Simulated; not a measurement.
Born–Oppenheimer molecular dynamics of Cl$_{2}$H$_{2}$OSn (6 atoms, charge 0, multiplicity 1). It starts at the highest image of a converged band. Of that band: Neighbouring images differ by up to 2.4 eV, so the band resolves the path poorly. A vibrational analysis at the climbing image gives one clearly imaginary mode, 1009i cm⁻¹: a first-order saddle point.

These are results of an electronic-structure code, RKS PBE-D4/def2-SVP, not measurements.

```yaml
ensemble: NVE (velocity Verlet)
time_step: 0.5 fs
steps_asked: 200
starting_velocities_drawn_for: 300 K
seed: 7449
```

Frames 0.5 fs apart, positions in Å, forces in eV/Å.

Velocities at 25.0 fs (Å/ps):

```
Sn -1.44 -0.44 -1.86
O 0.31 -0.25 11.84
H 1.42 2.14 17.32
H 138.64 64.11 41.06
Cl 0.78 2.52 0.02
Cl -0.10 -2.83 -0.81
```

```xyz
6
Properties=species:S:1:pos:R:3:forces:R:3 time_fs=25.0 energy_less_start_eV=-1.369 T=2907
Sn 0.236 0.074 -0.338 0.07 0.39 -3.11
O 0.898 0.241 1.761 -3.13 -2.12 4.40
H 1.129 -0.674 2.112 -0.80 0.69 0.08
H 1.690 0.397 1.356 4.63 1.60 -1.89
Cl -1.112 2.067 -0.796 -0.20 -0.16 0.27
Cl -1.105 -1.889 -0.585 -0.57 -0.40 0.25
6
Properties=species:S:1:pos:R:3:forces:R:3 time_fs=25.5 energy_less_start_eV=-1.613 T=3379
Sn 0.235 0.074 -0.339 0.21 0.41 -2.94
O 0.898 0.241 1.768 0.45 -1.24 2.45
H 1.129 -0.673 2.121 -0.71 0.66 0.02
H 1.765 0.431 1.375 0.83 0.72 -0.05
Cl -1.112 2.068 -0.796 -0.21 -0.15 0.27
Cl -1.105 -1.891 -0.585 -0.57 -0.41 0.25
6
Properties=species:S:1:pos:R:3:forces:R:3 time_fs=26.0 energy_less_start_eV=-1.610 T=3388
Sn 0.234 0.074 -0.340 0.34 0.43 -2.75
O 0.898 0.241 1.774 2.78 -0.41 1.34
H 1.127 -0.669 2.130 -0.58 0.56 -0.01
H 1.842 0.467 1.393 -1.75 -0.03 0.90
Cl -1.111 2.070 -0.795 -0.21 -0.14 0.27
Cl -1.105 -1.892 -0.585 -0.57 -0.41 0.25
6
Properties=species:S:1:pos:R:3:forces:R:3 time_fs=26.5 energy_less_start_eV=-1.450 T=3093
Sn 0.234 0.074 -0.341 0.46 0.45 -2.57
O 0.899 0.240 1.781 4.04 0.27 0.77
H 1.123 -0.664 2.139 -0.45 0.39 0.01
H 1.915 0.502 1.413 -3.27 -0.57 1.27
Cl -1.111 2.071 -0.795 -0.21 -0.14 0.27
Cl -1.105 -1.894 -0.586 -0.57 -0.41 0.25
6
Properties=species:S:1:pos:R:3:forces:R:3 time_fs=27.0 energy_less_start_eV=-1.229 T=2674
Sn 0.233 0.073 -0.342 0.55 0.48 -2.39
O 0.900 0.240 1.788 4.59 0.84 0.48
H 1.119 -0.659 2.147 -0.30 0.17 0.06
H 1.979 0.536 1.436 -4.07 -0.94 1.34
Cl -1.111 2.072 -0.795 -0.21 -0.14 0.26
Cl -1.105 -1.895 -0.586 -0.57 -0.41 0.25
6
Properties=species:S:1:pos:R:3:forces:R:3 time_fs=27.5 energy_less_start_eV=-1.010 T=2254
Sn 0.233 0.073 -0.343 0.63 0.49 -2.23
O 0.901 0.239 1.795 4.74 1.32 0.32
H 1.114 -0.652 2.156 -0.16 -0.09 0.14
H 2.034 0.568 1.463 -4.44 -1.18 1.27
Cl -1.110 2.073 -0.795 -0.21 -0.14 0.26
Cl -1.106 -1.897 -0.586 -0.56 -0.40 0.24
6
Properties=species:S:1:pos:R:3:forces:R:3 time_fs=28.0 energy_less_start_eV=-0.823 T=1895
Sn 0.232 0.073 -0.344 0.68 0.51 -2.08
O 0.904 0.239 1.802 4.74 1.73 0.21
H 1.108 -0.646 2.166 -0.03 -0.35 0.23
H 2.079 0.598 1.492 -4.63 -1.36 1.16
Cl -1.110 2.075 -0.795 -0.20 -0.14 0.25
Cl -1.106 -1.898 -0.587 -0.56 -0.40 0.24
6
Properties=species:S:1:pos:R:3:forces:R:3 time_fs=28.5 energy_less_start_eV=-0.684 T=1627
Sn 0.231 0.073 -0.346 0.72 0.52 -1.96
O 0.907 0.239 1.809 4.70 2.08 0.12
H 1.103 -0.641 2.175 0.08 -0.57 0.32
H 2.112 0.624 1.525 -4.74 -1.50 1.04
Cl -1.110 2.076 -0.795 -0.20 -0.14 0.25
Cl -1.106 -1.900 -0.587 -0.55 -0.39 0.24
6
Properties=species:S:1:pos:R:3:forces:R:3 time_fs=29.0 energy_less_start_eV=-0.601 T=1468
Sn 0.231 0.073 -0.347 0.75 0.52 -1.86
O 0.911 0.239 1.816 4.64 2.33 0.07
H 1.097 -0.638 2.186 0.15 -0.71 0.38
H 2.134 0.646 1.560 -4.79 -1.61 0.93
Cl -1.109 2.077 -0.795 -0.20 -0.14 0.24
Cl -1.107 -1.901 -0.587 -0.55 -0.39 0.23
6
Properties=species:S:1:pos:R:3:forces:R:3 time_fs=29.5 energy_less_start_eV=-0.580 T=1428
Sn 0.230 0.073 -0.348 0.76 0.52 -1.78
O 0.915 0.240 1.823 4.61 2.47 0.08
H 1.092 -0.636 2.197 0.20 -0.76 0.40
H 2.145 0.664 1.597 -4.83 -1.72 0.83
Cl -1.109 2.078 -0.795 -0.20 -0.13 0.24
Cl -1.107 -1.903 -0.587 -0.55 -0.38 0.23
6
Properties=species:S:1:pos:R:3:forces:R:3 time_fs=30.0 energy_less_start_eV=-0.624 T=1513
Sn 0.229 0.073 -0.350 0.78 0.52 -1.73
O 0.920 0.241 1.831 4.62 2.49 0.16
H 1.088 -0.635 2.210 0.22 -0.68 0.37
H 2.144 0.679 1.636 -4.86 -1.82 0.73
Cl -1.109 2.079 -0.795 -0.21 -0.13 0.24
Cl -1.107 -1.905 -0.588 -0.55 -0.38 0.23
6
Properties=species:S:1:pos:R:3:forces:R:3 time_fs=30.5 energy_less_start_eV=-0.734 T=1726
Sn 0.229 0.072 -0.351 0.79 0.51 -1.69
O 0.926 0.243 1.838 4.63 2.40 0.29
H 1.084 -0.637 2.223 0.21 -0.50 0.31
H 2.131 0.689 1.677 -4.87 -1.90 0.63
Cl -1.109 2.080 -0.794 -0.21 -0.13 0.23
Cl -1.108 -1.907 -0.588 -0.55 -0.37 0.23
```

Of the whole run (100 fs, mean temperature of the second half 2504 K): The conserved energy wandered by up to 5.6 meV per atom (net -0.4 meV per atom), which is poor conservation. The kinetic energy rose, since the run started high on the potential surface and went downhill. It ends in pieces (Cl2Sn + H2O), so much of that is their flight and rotation, not heat. A run of 0.1 ps of so small a system gives no equilibrium averages. The orbitals stay closed-shell, which can raise the energy where a bond breaks towards radicals; this wasn't checked here.

The run took 3.4 min on 2 threads of Arm Neoverse V2 (shared host), peak memory 0.12 GiB.
